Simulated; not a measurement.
Values are calculated unless marked as measured or tabulated.
Correlation energies from several functionals, in hartree. Species: Ga2+ [Ar] 3d10 4s1; Hs2+ [Rn] 5f14 6d5 7s1; Eu [Xe] 4f7 6s2; Cn [Rn] 5f14 6d10 7s2; C4+ [He]. Level of theory: non-relativistic Kohn-Sham, LDA (Slater exchange, Perdew-Wang correlation), spin-polarised, spherical densities, point nucleus (a radial shooting solver on a logarithmic mesh with Libxc functionals). Every spin shell is full or empty, so the densities are truly spherical. Functionals are evaluated on that one density, not self-consistently.

functional     Ga2+     Hs2+       Eu       Cn        C4+
PW92        -2.6617  -11.559  -6.1736  -12.205   -0.17249
VWN5        -2.6746  -11.605  -6.1997  -12.251   -0.17341
PZ          -2.6570  -11.570  -6.1668  -12.223   -0.17189
Chachiyo    -2.6220  -11.443  -6.0902  -12.085   -0.16946
PBEsol      -1.6056  -7.7714  -3.9698  -8.2423  -0.060278
P86         -1.5892  -7.8095  -3.9846  -8.2934  -0.058043
AM05        -2.4550  -10.971  -5.7798  -11.581   -0.15034
OP (B88)    -1.3728  -5.8081  -3.1557  -6.1751  -0.071538
TPSS        -1.4041  -6.9805  -3.5234  -7.4146  -0.047877
SCAN        -1.4131  -7.0493  -3.5704  -7.4783  -0.042846
r2SCAN      -1.4216  -7.0485  -3.5870  -7.4781  -0.042846
B95         -1.6878  -8.7547  -4.3434  -9.2866  -0.063814

Timing: 5 timed runs behind this took 0.04 to 0.25 s of wall time each (median 0.21 s), on one thread (processor not recorded).
